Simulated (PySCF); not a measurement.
## Substituent chemical shifts

Parent skeleton `[CH3:1][N+:2]1([CH3:3])[CH2:4][CH2:5][CH2:6][AlH2-:7]1`; one hydrogen on atom 4 is replaced by X. Hydrogens on one atom are averaged.

- NMR shieldings at PBE0/pcSseg-1/GIAO
- PBE0-D3(BJ)/def2-SVP structure
- run in PySCF
- non-relativistic Hamiltonian, one computed conformer, equivalent nuclei averaged, no solvent

δ = σ(ref) − σ, references computed at the same level: 13C (σ = 184.41 ppm), 1H (σ = 31.27 ppm) vs TMS; 15N (σ = 265.67 ppm) vs NH3; AlH4- for 27Al (σ = 489.28 ppm).

Parent (X = H): C1 47.3, N2 49.8, C3 47.3, C4 65.3, C5 26.7, C6 3.4, Al7 100.0, H(C1) 2.34, H(C3) 2.34 ppm. Effects are Δδ = δ(X) − δ(H), positive for deshielding.

Q: Give Δδ (ppm) for X = BH2, OGeH3, iPr, CH2SiH3, nPr, allyl, propynyl.

A: 
```csv
X,SMILES,C1,N2,C3,C4,C5,C6,Al7,H(C1),H(C3)
BH2,B[C@@H]1C[CH2][AlH2-][N+]1(C)C,+0.1,-3.6,-5.5,+14.3,+0.8,-1.4,+3.4,+0.22,+0.03
OGeH3,C[N+]1(C)[AlH2-][CH2]C[C@@H]1[O][GeH3],-12.0,+14.6,-2.2,+30.6,+6.8,-8.2,-1.5,-0.11,+0.17
iPr,CC(C)[C@@H]1C[CH2][AlH2-][N+]1(C)C,-7.0,+3.4,-0.8,+8.8,-1.5,-2.6,+4.7,-0.16,+0.09
CH2SiH3,C[N+]1(C)[AlH2-][CH2]C[C@H]1C[SiH3],-2.3,+2.8,-11.4,+2.5,+6.1,-5.5,+3.2,+0.06,-0.26
nPr,CCC[C@@H]1C[CH2][AlH2-][N+]1(C)C,-9.0,+1.1,-1.2,+5.5,+4.2,-3.0,+4.7,-0.25,+0.08
allyl,C=CC[C@@H]1C[CH2][AlH2-][N+]1(C)C,-10.3,+0.7,-1.9,+2.9,+3.7,-5.7,+4.6,-0.23,+0.13
propynyl,CC#C[C@H]1C[CH2][AlH2-][N+]1(C)C,-0.7,+4.5,-8.9,-3.0,+7.5,-4.0,+0.8,+0.13,-0.13
```

Q: Which position responds most, and to which substituents?

A: C4: from -3.0 ppm with propynyl to +30.6 ppm with OGeH3.

Experimental scales use liquid or dissolved standards, which lie at an offset from isolated NH3 (liquid NH3: subtract about 20 ppm).

Time and hardware: 8 timed runs behind this (PBE0/pcSseg-1 NMR shielding; inputs of 21 to 30 atoms) took 31 s to 2.7 min of wall time each (median 74 s), on one thread of various AMD EPYC and Arm Neoverse processors (where recorded). Some hosts were shared with other jobs, which can slow a run.
